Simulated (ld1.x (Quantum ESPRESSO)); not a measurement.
**Building the ultrasoft potential for Fm (Z = 100) (LDA (PZ), scalar-relativistic).**

```
Element                 : fermium
Generator               : ld1.x (Quantum ESPRESSO) 7.5
Type                    : ultrasoft
Functional              : LDA (PZ)
Relativity              : scalar-relativistic
Frozen core             : [Xe] 4f14 5d10 5f11
Valence charge          : 11
Reference configuration : 6s2 6p6 6d1 7s2 7p0
Partial waves           : 6s (bound): rcut 1.85, rcutus 2.30 bohr; 7s (bound): rcut 1.85, rcutus 2.30 bohr; 6p (bound): rcut 2.35, rcutus 2.85 bohr; 7p (bound, empty): rcut 2.35, rcutus 2.85 bohr; 6d (bound): rcut 1.75, rcutus 2.40 bohr; 6d channel at 0.2 Ry: rcut 1.75, rcutus 2.40 bohr
Local potential         : all-electron potential smoothed inside 2.85 bohr (lloc = -1)
Core correction         : Bessel-smoothed model core inside 1.65 bohr
Augmentation charge     : PSQ, inside the norm-conserving radii
```

Results:

| Property | Result |
| --- | --- |
| Cutoffs needed | 18 Ry and 25 Ry (the cutoffs (Ry, on a coarse ladder) from which the occupation-weighted sum of valence levels, in a spherical-Bessel basis at the reference potential, stays within 10 and 1 mRy of its value at 400 Ry) |
| Ghost test | no extra level below or beside the all-electron valence levels (s, p, d, f tested) (spherical-Bessel basis up to 400 Ry, 20 bohr box) |
| Configuration tests | test run stopped at test 4 of 9 (negative rho), 1 before it not solved; not counted: 6s2 6p6 6d0 7s0 7p0 (solver errors, printed error -537 eV) |
| Lowest eigenvalue of the overlap operator | 0.08 (p channel) |
| Density cutoff estimated by the generator | 123 Ry |

Generation and tests took about 3.2 s on one core of a shared server CPU.
